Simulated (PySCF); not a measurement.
Work out the structure from these simulated measurements.

Elements present: C, H, O, P and Si. Monoisotopic mass: 137.9722 u.

* Rotational structure: rotational constants A, B, C: 2.588, 1.398, 1.054 GHz [PBE0-D3(BJ)/def2-SVP]
* Polarisability: 101.1 au [PBE0/def2-SVPD]
* 13C NMR: chemical shifts (computed TMS as zero) by class: 175.4 (1 C) ppm [GIAO CAM-B3LYP/pcSseg-2]
* Valence photoelectron: vertical ionisation energy: 9.38 eV [ΔSCF PBE0/def2-SVPD]
* 1H NMR: chemical shifts (computed TMS as zero) by class: 8.08 (1 H), 5.37 (2 H), 4.29 (3 H), 0.97 (1 H) ppm [GIAO CAM-B3LYP/pcSseg-2]
* Dipole: 1.35 D [PBE0/def2-SVPD]
* UV, strongest line: among the 10 lowest singlet transitions: S10 at 7.43 eV (167 nm, f = 0.082) [TDDFT PBE0/def2-SVPD]

The electronic properties come from PySCF, for the isolated species, density fitting. Levels stand in brackets. One conformer (not necessarily the lowest) at the PBE0-D3(BJ)/def2-SVP geometry, without solvent, vibrations or thermal averaging. NMR classes are plain means over equivalent atoms (diastereotopic ones count apart unless rotation or inversion swaps them), as if these changed places fast.

**Question.** Which formula fits the mass and the elements?

**Answer.** CH7O2PSi2 (calculated 137.9722). No other formula that holds each of these elements comes within 0.0003 u with a fitting electron parity and a possible valence count.

**Question.** Propose a structure and show how it fits.

**Answer.** Numbering: `[O:1]=[CH:2][O:3][SiH2:4][PH:5][SiH3:6]`. The one carbon: carbonyl carbon [C2] (175.4 ppm). Hydrogen classes from least to most shielded: 1 H on a carbonyl carbon, C2 (8.08 ppm), 2 H on an oxygen-bound silicon, Si4 (5.37 ppm), 3 H on an SiH3 silicon, Si6 (4.29 ppm), 1 H on a three-coordinate phosphorus, P5 (0.97 ppm). The first electron is taken from the HOMO, whose largest Löwdin shares are 0.62 on the three-coordinate phosphorus, 0.11 on the SiH3 silicon, 0.11 on the oxygen-bound silicon and 0.06 on the P–H hydrogen. The optimised geometry has point group C1 and is an asymmetric top. Structure: `O=CO[SiH2]P[SiH3]`. Computed isomers that give other values at the same levels: `O=C(O)[Si@H]([SiH3])P` (rotational constant A: 1.670 GHz; this holds for the one conformer computed); `O=C(O)[SiH2][SiH2]P` (rotational constant A: 2.815 GHz; this holds for the one conformer computed). The assignments are read from this structure; whether some other isomer fits the data as well wasn't checked.

Conformer computed: `[O:1]=[CH:2][O:3][SiH2:4][PH:5][SiH3:6]`: O1–C2–O3–Si4 1°, C2–O3–Si4–P5 -57°, O3–Si4–P5–Si6 94°.

Wall time of the runs with 13 atoms in the input: CAM-B3LYP/pcSseg-2 NMR shielding, 72 s; TDDFT PBE0/def2-SVPD, 1.7 min; PBE0-D3(BJ)/def2-SVP geometry optimisation (3 runs), 1.7 to 2.1 min each. They ran on one thread of Arm Neoverse V2. Each time covers all that its run computed. The hosts were shared with other jobs, which can slow a run.
